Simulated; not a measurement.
The numbers below are computed, except where a source is named.
Isoelectronic series with 25 electrons, each ion in its NIST ground configuration. Level of theory: scalar-relativistic Kohn-Sham, PBE, spin-polarised, spherical densities, finite nucleus; open shells are filled with parallel spins first (spin-orbit coupling, left out, can overturn this in heavy ions); Fermi nuclear charge, rms radius of each element as measured or else 0.836 A^(1/3) + 0.57 fm (a radial shooting solver on a logarithmic mesh with Libxc functionals). Total energies (hartree) and orbital eigenvalues (hartree):

ion    configuration  E (hartree)    3d down      3d up    3p down      3p up
Rf79+       [Ar] 3d7  -31500.8983  -397.6846  -398.7555  -440.9403  -441.8021
Hs83+       [Ar] 3d7  -34580.3476  -437.3200  -438.4412  -486.0719  -486.9781
Ds85+       [Ar] 3d7  -36205.5383  -457.8772  -459.0236  -509.6207  -510.5495

Estimate the row of Sg81+ ([Ar] 3d7).

Answer. E (hartree) -33012.4003; 3d down -417.2568; 3d up -418.3528; 3p down -463.1823; 3p up -464.0662.

Timing: 4 timed runs behind this took 0.14 to 0.16 s of wall time each, on one thread (processor not recorded).
